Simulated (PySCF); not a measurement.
C3H9BO. Atoms are numbered in the order given.

```xyz
14

B     -0.5494     0.9412     0.4995
H     -1.5143     1.1343     1.2060
O      0.3454     1.9550     0.4528
H      1.1053     1.7648    -0.1154
C     -0.3854    -0.4140    -0.3052
C     -0.5735    -1.6268     0.6244
C      0.9111    -0.5172    -1.1190
H     -1.2407    -0.4150    -1.0134
H     -0.5734    -2.5736     0.0584
H      0.2410    -1.6911     1.3664
H     -1.5216    -1.5671     1.1815
H      1.0231     0.3180    -1.8326
H      0.9522    -1.4470    -1.7101
H      1.7994    -0.5208    -0.4619
```
Charge 0, spin multiplicity 1.

Geometry optimised at B3LYP-D3(BJ)/def2-SVP. The structure was generated by enumeration, and PubChem lists no compound with its InChIKey, so it may never have been made. One conformer was computed; it need not be the lowest.

Method: PBE/def2-TZVP run with PySCF.

Atomic charges (e):

```
atom  meta-Löwdin    IAO  Löwdin
----  -----------  -----  ------
B1           0.19   0.25   -0.57
H2          -0.01  -0.01    0.07
O3          -0.44  -0.48    0.22
H4           0.34   0.36    0.20
C5          -0.18  -0.26   -0.28
C6          -0.33  -0.41   -0.28
C7          -0.35  -0.43   -0.30
H8           0.12   0.15    0.18
H9           0.11   0.14    0.12
H10          0.11   0.13    0.13
H11          0.12   0.15    0.13
H12          0.10   0.13    0.12
H13          0.12   0.15    0.13
H14          0.10   0.13    0.13
```

Computed Mayer and Wiberg (Löwdin basis) orders of the bonds:
```tsv
bond	Mayer	Wiberg
B1–H2	0.98	0.88
B1–O3	1.43	2.09
O3–H4	0.87	0.93
B1–C5	0.99	1.17
C5–C6	0.98	1.20
C5–C7	0.95	1.21
C5–H8	0.90	0.74
C6–H9	0.96	0.90
C6–H10	0.97	0.90
C6–H11	0.97	0.89
C7–H12	0.97	0.90
C7–H13	0.96	0.90
C7–H14	0.97	0.90
```
